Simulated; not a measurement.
Values are calculated unless marked as measured or tabulated.
Ionisation ladder of phosphorus, from P I to P XV. Each ion is in the ground configuration listed by NIST, and IE = E(next ion) - E(this ion), with E = 0 for the bare nucleus. Code: a radial shooting solver on a logarithmic mesh with Libxc functionals. Model: Dirac Kohn-Sham, relativistic LDA (MacDonald-Vosko exchange, VWN5 correlation), spin-unpolarised, spherical densities, finite nucleus; open shells fill j = l - 1/2 first; Fermi nuclear charge, rms radius 3.1889 fm.

| species | configuration | E (hartree) | IE, Delta-SCF (eV) | -e(HOMO) (eV) | HOMO | <r> HOMO (bohr) | IE, NIST (eV) | kind | error (eV) |
|---|---|---|---|---|---|---|---|---|---|
| P I | [Ne] 3s2 3p3 | -340.63277 | 9.782 | 5.568 | 3p3/2 | 2.38 | 10.487 | exp. | -0.705 |
| P II | [Ne] 3s2 3p2 | -340.27329 | 19.283 | 14.330 | 3p1/2 | 2.13 | 19.769 | semi-emp. | -0.487 |
| P III | [Ne] 3s2 3p1 | -339.56467 | 29.946 | 24.437 | 3p1/2 | 1.96 | 30.203 | exp. | -0.256 |
| P IV | [Ne] 3s2 | -338.46416 | 52.167 | 45.726 | 3s1/2 | 1.67 | 51.444 | exp. | +0.723 |
| P V | [Ne] 3s1 | -336.54708 | 64.921 | 58.651 | 3s1/2 | 1.60 | 65.025 | exp. | -0.104 |
| P VI | [Ne] | -334.16129 | 221.41 | 199.50 | 2p3/2 | 0.480 | 220.43 | semi-emp. | +1.0 |
| P VII | [He] 2s2 2p5 | -326.02478 | 267.15 | 243.80 | 2p3/2 | 0.460 | 263.6 | semi-emp. | +3.6 |
| P VIII | [He] 2s2 2p4 | -316.20703 | 315.71 | 290.97 | 2p3/2 | 0.442 | 309.6 | semi-emp. | +6.1 |
| P IX | [He] 2s2 2p3 | -304.60505 | 366.91 | 340.88 | 2p3/2 | 0.426 | 372.3 | semi-emp. | -5.4 |
| P X | [He] 2s2 2p2 | -291.12152 | 421.92 | 394.62 | 2p1/2 | 0.410 | 424.4 | semi-emp. | -2.5 |
| P XI | [He] 2s2 2p1 | -275.61616 | 477.87 | 449.59 | 2p1/2 | 0.397 | 479.44 | semi-emp. | -1.6 |
| P XII | [He] 2s2 | -258.05462 | 559.86 | 535.23 | 2s1/2 | 0.444 | 560.6 | semi-emp. | -0.8 |
| P XIII | [He] 2s1 | -237.48018 | 606.95 | 584.29 | 2s1/2 | 0.436 | 611.74 | theory | -4.8 |
| P XIV | [He] | -215.17530 | 2823.4 | 2712.8 | 1s1/2 | 0.103 | 2816.9 | theory | +6.5 |
| P XV | 1s1 | -111.41687 | 3031.8 | 2932.9 | 1s1/2 | 0.100 | 3069.8 | theory | -38.0 |

Reference values: NIST Atomic Spectra Database (exp. = measured, semi-emp. = semi-empirical, theory = theoretical value adopted there). The ionisation energy per charge of the ion left behind rises most, in proportion, at P XIV ([He]), from 46.688 to 201.67 eV. Against the entries that are not theoretical the mean signed error is -0.6 % and the largest -6.7 %. Spin polarisation and multiplet splitting are left out, so open shells lie too high by an amount that depends on their filling.

Beside tabulated values, note that spin-unpolarised runs miss the spin-polarisation part of the exchange energy of open shells.

Timing: 15 timed runs behind this took 0.01 to 3.8 s of wall time each (median 0.04 s), on one thread (processor not recorded).
